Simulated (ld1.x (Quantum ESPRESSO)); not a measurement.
Fr (Z = 87) TM: all-electron and pseudo phase curves

* Element: francium (Fr)
* Generator: ld1.x (Quantum ESPRESSO) 7.5
* Type: norm-conserving Troullier–Martins (Kleinman–Bylander form)
* Functional: PBE
* Relativity: scalar-relativistic
* Frozen core: [Xe] 4f14 5d10
* Valence charge: 9
* Reference configuration: 6s2 6p6 6d0 7s0 7p0 (charge +1)
* Partial waves: 6s (bound): rc 1.95 bohr; 6d (bound, empty): rc 3.60 bohr; 6p (bound): rc 3.50 bohr
* Local potential: the p channel
* Core correction: a·sin(br)/r model core inside 1.80 bohr

The phase is arctan(r·u′/u) with u = r·R(r), unwrapped; energies in Ry, scanned from -4 to 5 Ry. A pole is an energy at which the radial function vanishes at the test radius. The pseudo phase is shifted by a multiple of π to meet the all-electron one at the reference energy, and phase errors are pseudo minus all-electron; the curves can meet again beyond the range given. Levels narrower than the energy grid can be missing from the lists of poles.

**Question.** For each channel, where are the poles, and over which energies does the pseudopotential scatter like the atom?

**Answer.**

```tsv
channel	radius (bohr)	reference energy (Ry)	poles, all-electron	poles, pseudo	unbroken range about the reference energy with phases within 0.05 rad	phase error 1 Ry above the reference energy (rad)
s	3.92	-2.48	-2.46, 0.99	-2.46, -0.71, 1.46	below -1.2	-0.014
p	3.92	-1.28	-1.16, 2.06	-1.17, 1.55	below -0.2	-0.042
d	3.92	-0.30	0.35, 3.81	0.33, 3.21	below 1.1	-0.015
```

Note: ghost state, extra bound levels that the all-electron valence spectrum of the same l lacks: s at -11.0 eV. A true bound ghost makes a file unfit for plane-wave use.

Phases in the p channel:

```
E (Ry)  all-electron  pseudo
 -4.00         1.429   1.429
 -3.52         1.417   1.417
 -3.04         1.400   1.400
 -2.56         1.376   1.375
 -2.08         1.333   1.331
 -1.60         1.179   1.175
 -1.12        -1.617  -1.619
 -0.64        -1.814  -1.826
 -0.16        -2.018  -2.088
  0.32        -2.930  -3.579
  0.80        -4.311  -4.484
  1.28        -4.574  -4.659
  1.76        -4.672  -4.747
  2.24        -4.734  -4.828
  2.72        -4.787  -4.968
  3.20        -4.855  -5.711
  3.68        -4.986  -7.481
  4.16        -5.579  -7.710
  4.64        -7.362  -7.788
```

Cost: the calculation behind this took 2.1 s of wall time on one thread (processor not recorded).
